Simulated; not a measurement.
Reaction (substitution at a C–N bond): `CC(C)[NH][Zr]([Cl])([Cl])[Cl]` + `[OH][SnH2][F]` → `CC(C)[O][SnH2][F]` + `[NH2][Zr]([Cl])([Cl])[Cl]`

Isolated molecules relaxed with PBE0-D4/def2-TZVP; ΔE leaves out vibrations. CCSD(T)/CBS is the MP2 limit (def2-TZVPP, def2-QZVPP) plus CCSD(T) − MP2 in def2-TZVPP, frozen cores. Elements past krypton have def2 core potentials. For Sn, Zr outer-core shells are correlated without core-valence functions, which leaves a few kJ/mol of doubt a bond. Each species was taken in one conformer, which may not be the lowest.

```
                        species  CCSD(T)/CBS(def2) energy (Eh)
`CC(C)[NH][Zr]([Cl])([Cl])[Cl]`                    -1600.28862
                `[OH][SnH2][F]`                     -390.83308
            `CC(C)[O][SnH2][F]`                     -508.60625
    `[NH2][Zr]([Cl])([Cl])[Cl]`                    -1482.50761
```

(1) Work out ΔE.

Largest T1 diagnostic among the species: 0.015.

Answers

(1) ΔE = (-508.60625) + (-1482.50761) − (-1600.28862) − (-390.83308) = 0.00784 Eh = +0.21 eV.

The D4 term adds +0.08 eV with B3LYP and +0.05 eV with PBE0; it sums over pairs of atoms, weighted by their polarisabilities, and B3LYP, whose exchange is more repulsive, gets the larger term. In def2-TZVPP, CCSD(T) changes the Hartree–Fock value by +0.21 eV (the triples alone add +0.03 eV) and MP2 changes it by +0.28 eV.

B3LYP here is the variant with VWN-RPA as its local correlation; programs differ in this.

Wall-clock times of runs on species here (6 to 16 atoms): PBE0-D4/def2-TZVPP single point (4 runs), 1.6 to 17 s each on 2 to 4 threads, plus one NVIDIA H100 GPU for 2 of the runs; PBE0-D4/def2-TZVP vibrational analysis (3 runs), 45 s to 5.7 min each on 2 to 4 threads, plus one NVIDIA H100 GPU for one of the runs. They ran on AMD EPYC 7R13 or Intel Xeon at 2.5 GHz. The hosts and some GPUs were shared, so the times are rough. The program was a development build.
